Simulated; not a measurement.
Neutral meitnerium, 109 electrons, occupied as [Rn] 5f14 6d7 7s2 (a chosen configuration; the ground configuration is not known).

All-electron calculation, scalar-relativistic Kohn-Sham, PBEsol, spin-polarised, spherical densities, finite nucleus; open shells are filled with parallel spins first (spin-orbit coupling, left out, can overturn this in heavy ions); Fermi nuclear charge, rms radius 6.02 fm (estimated from 0.836 A^(1/3) + 0.57 fm); hard spherical wall at 2 bohr. Program: a radial shooting solver on a logarithmic mesh with Libxc functionals.

Energy parts (hartree):
| part | energy |
|---|---|
| total | -43557.3545 |
| kinetic | 56449.6788 |
| electron-nucleus | -115333.7130 |
| Hartree | 15970.6037 |
| exchange-correlation | -643.9240 |

Orbitals (lengths in bohr, moments of r in powers of bohr; <r^-3> diverges for s and p1/2):
| orbital | occ. | eigenvalue (hartree) | <r^2> | <r^-3> | <1/r> | <r> |
|---|---|---|---|---|---|---|
| 1s up | 1 | -6553.371 | 0.0001549 | - | 174.4 | 0.01033 |
| 1s down | 1 | -6553.371 | 0.0001549 | - | 174.4 | 0.01033 |
| 2s up | 1 | -1313.622 | 0.002260 | - | 41.20 | 0.04336 |
| 2s down | 1 | -1313.613 | 0.002260 | - | 41.20 | 0.04336 |
| 2p up | 3 | -1005.622 | 0.002286 | 101800 | 30.22 | 0.04307 |
| 2p down | 3 | -1005.614 | 0.002286 | 101800 | 30.22 | 0.04307 |
| 3s up | 1 | -346.9465 | 0.01465 | - | 14.79 | 0.1129 |
| 3s down | 1 | -346.9423 | 0.01465 | - | 14.79 | 0.1129 |
| 3p up | 3 | -264.4246 | 0.01722 | 26450 | 11.81 | 0.1217 |
| 3p down | 3 | -264.4203 | 0.01722 | 26450 | 11.81 | 0.1217 |
| 3d up | 5 | -211.2549 | 0.01465 | 2418 | 10.67 | 0.1120 |
| 3d down | 5 | -211.2481 | 0.01465 | 2418 | 10.67 | 0.1120 |
| 4s up | 1 | -95.21204 | 0.06563 | - | 6.474 | 0.2411 |
| 4s down | 1 | -95.20423 | 0.06564 | - | 6.474 | 0.2411 |
| 4p up | 3 | -68.48769 | 0.08186 | 7573 | 5.341 | 0.2685 |
| 4p down | 3 | -68.48052 | 0.08185 | 7573 | 5.341 | 0.2685 |
| 4d up | 5 | -48.25396 | 0.08833 | 650.0 | 4.787 | 0.2773 |
| 4d down | 5 | -48.24553 | 0.08832 | 650.0 | 4.788 | 0.2773 |
| 4f up | 7 | -29.02108 | 0.08066 | 152.2 | 4.434 | 0.2643 |
| 4f down | 7 | -29.01290 | 0.08065 | 152.2 | 4.434 | 0.2643 |
| 5s up | 1 | -21.77875 | 0.2573 | - | 3.047 | 0.4797 |
| 5s down | 1 | -21.76038 | 0.2574 | - | 3.046 | 0.4797 |
| 5p up | 3 | -13.00269 | 0.3441 | 2094 | 2.510 | 0.5536 |
| 5p down | 3 | -12.98624 | 0.3441 | 2093 | 2.509 | 0.5536 |
| 5d up | 5 | -5.80526 | 0.4544 | 154.4 | 2.120 | 0.6327 |
| 5d down | 5 | -5.78892 | 0.4537 | 154.4 | 2.121 | 0.6323 |
| 5f up | 7 | 0.71608 | 0.7245 | 23.53 | 1.631 | 0.7920 |
| 5f down | 7 | 0.74421 | 0.7179 | 23.72 | 1.637 | 0.7886 |
| 6s up | 1 | -1.78998 | 1.106 | - | 1.332 | 1.003 |
| 6s down | 1 | -1.73905 | 1.099 | - | 1.339 | 0.9993 |
| 6p up | 3 | 0.49588 | 1.428 | 444.0 | 1.120 | 1.147 |
| 6p down | 3 | 0.56932 | 1.422 | 449.5 | 1.124 | 1.144 |
| 6d up | 5 | 2.76995 | 1.661 | 40.76 | 1.038 | 1.237 |
| 6d down | 2 | 2.85362 | 1.659 | 40.91 | 1.039 | 1.236 |
| 6f up | 0 | 5.53333 | 1.711 | 14.31 | 1.122 | 1.231 |
| 6f down | 0 | 5.61089 | 1.715 | 14.16 | 1.117 | 1.233 |
| 7s up | 1 | 4.73408 | 1.780 | - | 1.159 | 1.259 |
| 7s down | 1 | 4.79946 | 1.784 | - | 1.155 | 1.261 |
| 7p up | 0 | 7.17061 | 1.724 | 674.9 | 1.202 | 1.228 |
| 7p down | 0 | 7.22799 | 1.728 | 674.3 | 1.200 | 1.229 |
| 7d up | 0 | 9.97196 | 1.656 | 75.35 | 1.248 | 1.194 |
| 7d down | 0 | 10.02796 | 1.657 | 75.49 | 1.248 | 1.194 |

The highest occupied level is 7s down at 130.60 eV. The spin density at the nucleus is -78.2 e/bohr^3 (1s -2.2, 2s -16.7, 3s 5.3, 4s 10.0, 5s 0.3, 6s -128.5, 7s 53.7). The density falls to 0.001 e/bohr^3 at r = 1.98 bohr. Spin moment in Bohr magnetons: 3. Summed over all electrons, <r^2> = 46.09 bohr^2, which gives a Langevin (diamagnetic) susceptibility term of -36.5 x 10^-6 cm^3/mol.

Run time: the run behind this took 0.36 s of wall time on one thread (processor not recorded).
